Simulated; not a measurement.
Reactions of `C=CBC=C`.

Program: an electronic-structure code. Geometries: PBE0-D4/def2-TZVP. ΔE: electronic, gas phase. CCSD(T)/CBS is the MP2 limit (def2-TZVPP, def2-QZVPP) plus CCSD(T) − MP2 in def2-TZVPP, frozen cores. DFT in def2-TZVPP. Each species was taken in one conformer, which may not be the lowest.

```csv
reaction,CCSD(T)/CBS(def2) (kJ/mol)
`C=CBC=C` + `N[SiH2][AlH2]` → `C=CN[SiH2][AlH2]` + `BC=C`,11
`C=CBC=C` + `CNC` → `C=CN(C)C` + `BC=C`,48
`C=CBC=C` + `[CH3][AlH][Cl]` → `C=C[CH2][AlH][Cl]` + `BC=C`,?
`C=CBC=C` + `FC(F)(F)S` → `C=CSC(F)(F)F` + `BC=C`,64
```

Q: Fill in the missing values. (Best estimate.)

A: Computed: `C=CBC=C` + `[CH3][AlH][Cl]` → `C=C[CH2][AlH][Cl]` + `BC=C`: +60.1 kJ/mol.

Largest T1 diagnostic: 0.016, for `C=CN[SiH2][AlH2]`.

Wall-clock times of runs on species here: PBE0-D4/def2-TZVP vibrational analysis (7 runs), 49 s to 3.2 min each. They ran on 2 to 4 threads of AMD EPYC 7B13 or Arm Neoverse V1 (where recorded). Some shared hosts; development build.
